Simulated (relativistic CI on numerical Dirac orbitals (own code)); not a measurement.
Computed by Dirac-Coulomb-Breit CI, orbitals from a KLI potential per configuration, model QED (radiative potential, 1s self-energy scaled to tabulated hydrogen-like ionisation energies), unscaled Slater integrals (own radial code, finite nucleus).

Configurations in the expansion (outside the closed core 1s2): 2s2 2p3, 2s 2p4, 2p5, 2s2 2p2 3s, 2s2 2p2 3p, 2s2 2p2 3d, 2p4 3s, 2p4 3p, 2s 2p3 3s, 2p4 3d, 2s 2p3 3p, 2s2 2p2 4s, 2s 2p3 3d, 2s2 2p2 4p, 2s2 2p2 4d, 2s2 2p2 4f, 2s2 2p 3s2, 2s2 2p 3s 3p, 2s2 2p 3s 3d, 2s2 2p2 5s, 2s2 2p 3p2, 2s2 2p2 5p, 2s2 2p2 5d, 2s2 2p2 5f, 2s2 2p2 5g, 2s2 2p 3p 3d, 2s 2p3 4s, 2s 2p2 3s2, 2s2 2p 3d2, 2s 2p3 4p, 2s 2p3 4d, 2s 2p2 3s 3p, 2s 2p3 4f, 2s 2p2 3s 3d, 2s 2p2 3p2, 2s 2p2 3p 3d. Levels of other configurations are missing.

At this charge energies of transitions that change n are usually good to better than 1 %, and those within a shell (Δn = 0) to a few per cent.

Outline of the computed level scheme of Rf XCVIII. Lowest level of each configuration: 2s2 2p3 2P°_3/2 at 0.0 eV; 2s 2p4 4P_5/2 at 8015.5 eV; 2p5 2P°_3/2 at 16332.0 eV; 2s2 2p2 3s 4P_1/2 at 16824.3 eV; 2s2 2p2 3p 2P°_1/2 at 17009.1 eV; 2s2 2p2 3d 2D_3/2 at 19337.5 eV; 2s 2p3 3s 4P°_5/2 at 24822.4 eV; 2s 2p3 3p 2D_5/2 at 25018.6 eV; 2s2 2p2 4s 4P_1/2 at 25021.8 eV.

Some strong electric-dipole decays among the lowest 39 levels: 2s2 2p2 3d 2D_5/2 → 2s2 2p3 2P°_3/2 (6.1e+15 s⁻¹); 2s 2p3 3p 2D_5/2 → 2s2 2p3 2P°_3/2 (2.6e+15 s⁻¹); 2s 2p3 3p 2P_1/2 → 2s2 2p3 2P°_3/2 (2.3e+15 s⁻¹); 2s 2p3 3p 2D_3/2 → 2s2 2p3 2P°_3/2 (1.6e+15 s⁻¹); 2s2 2p2 3s 4P_1/2 → 2s2 2p3 2P°_3/2 (1.5e+15 s⁻¹); 2s2 2p2 3s 2P_1/2 → 2s2 2p3 4S°_3/2 (1.2e+15 s⁻¹); 2s 2p3 3s 2P°_3/2 → 2s 2p4 4P_5/2 (1.1e+15 s⁻¹); 2s2 2p2 3s 2D_3/2 → 2s2 2p3 2D°_5/2 (1.1e+15 s⁻¹).

LS names give the leading component of a level, which can be under half, so a name can repeat, a term be missing and a line seem to break the LS rules.

Run time: the calculation behind this took 2 s on one thread (processor not recorded).
